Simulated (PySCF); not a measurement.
Task: What does the PBE0-D3(BJ)/def2-SVP structure of `C#C/C(=C/NC(C)=O)CC` look like in three dimensions?

Result: 
```
atom  x, y, z in Å
C1    -2.6701    2.1503   -1.3102
C2    -1.8323    1.3180   -1.0227
C3    -0.8981    0.2948   -0.6953
C4     0.3737    0.6349   -0.3804
N5     1.3556   -0.2608   -0.0152
C6     2.6504    0.1252    0.2810
C7     3.5634   -1.0171    0.6524
O8     3.0013    1.2815    0.2418
C9    -1.4076   -1.1282   -0.6557
C10   -1.9932   -1.5122    0.7004
H11   -3.3980    2.8987   -1.5620
H12    0.7195    1.6701   -0.3963
H13    1.1201   -1.2436    0.0406
H14    3.1862   -1.5484    1.5401
H15    4.5591   -0.6141    0.8679
H16    3.6359   -1.7441   -0.1715
H17   -2.1745   -1.2468   -1.4365
H18   -0.5972   -1.8257   -0.9336
H19   -2.8231   -0.8403    0.9662
H20   -2.3784   -2.5435    0.6942
H21   -1.2390   -1.4325    1.4989
```

Any rigid rotation of these coordinates is as good. Atoms count from 1 in this order. N5 (amide nitrogen) is planar (angles 122.8°, 118.7° and 118.5°, sum 360.0°, 0.00 Å off the plane of its three neighbours). The 6 C–C bonds span 1.215 Å (C1≡C2, drawn triple) to 1.526 Å (C9–C10, drawn single), a spread of 0.311 Å. Of the pairs four or more bonds apart, H13···H18 is among the closest relative to their van der Waals radii: 2.06 Å, 86 % of the sum of Bondi's values.

Bonds between heavy atoms (Å): C1≡C2 1.215, C2–C3 1.424, C3=C4 1.354, C4–N5 1.378, N5–C6 1.383, C6–C7 1.509, C6=O8 1.209, C3–C9 1.512, C9–C10 1.526.

Theory: PySCF, PBE0-D3(BJ)/def2-SVP geometry optimisation, gas phase.

Point group: C1 (no symmetry element, even within 0.4 Å). Stationary, but not proved a minimum. One conformer, not necessarily the lowest (C3–C4–N5–C6 179°, C4–N5–C6–C7 180°, C2–C3–C9–C10 -87°).

The PBE0-D3(BJ)/def2-SVP geometry optimisation behind this (21 atoms in its input) took 2.2 min on one thread (processor not recorded).
